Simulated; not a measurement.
Someone meant to run SVWN5/STO-3G run with an electronic-structure code on C6H6N, doublet, geometry from GFN2-xTB.

Here is a job for the program.
Input:
```yaml
crystal:
  periodic: [false, false, false]
  atoms:
    - {symbol: N, position_ang: [2.29860263, -0.10269741, -0.43202811]}
    - {symbol: C, position_ang: [0.94730490, -0.07104129, -0.15047653]}
    - {symbol: C, position_ang: [0.15454108, -1.19702592, -0.15877412]}
    - {symbol: C, position_ang: [-1.18662254, -1.21384003, 0.04392116]}
    - {symbol: C, position_ang: [-1.83247905, 0.00333077, 0.27756657]}
    - {symbol: C, position_ang: [-1.08410192, 1.16547363, 0.29608986]}
    - {symbol: C, position_ang: [0.28195560, 1.14034632, 0.08972417]}
    - {symbol: H, position_ang: [2.75252956, -0.99209279, -0.30019751]}
    - {symbol: H, position_ang: [2.83504755, 0.69160033, -0.12177972]}
    - {symbol: H, position_ang: [-1.75091955, -2.13455025, 0.02770138]}
    - {symbol: H, position_ang: [-2.89960850, 0.02395912, 0.44019263]}
    - {symbol: H, position_ang: [-1.57189258, 2.11263484, 0.47896231]}
    - {symbol: H, position_ang: [0.86103691, 2.05386958, 0.11101112]}
basis:
  gaussian:
    orbitals: STO-3G
hamiltonian:
  xc: {name: SVWN5}
total_charge: 1
magnetization: {spin_polarized: true, initial_magnetization: 1}
```

It wrote (shortened):

```
Error: a molecule whose nuclei and cores have a total charge of 49 cannot have a net charge of 1 together with 1 unpaired electrons
```

Q: What went wrong, and how is it mended?

A: The charge was typed as 1. The program stops before any SCF cycle: `Error: a molecule whose nuclei and cores have a total charge of 49 cannot have a net charge of 1 together with 1 unpaired electrons`. Mend: total_charge 0.
```diff
   xc: {name: SVWN5}
-total_charge: 1
 magnetization: {spin_polarized: true, initial_magnetization: 1}
```
The mended run converges to -280.74714 Eh.
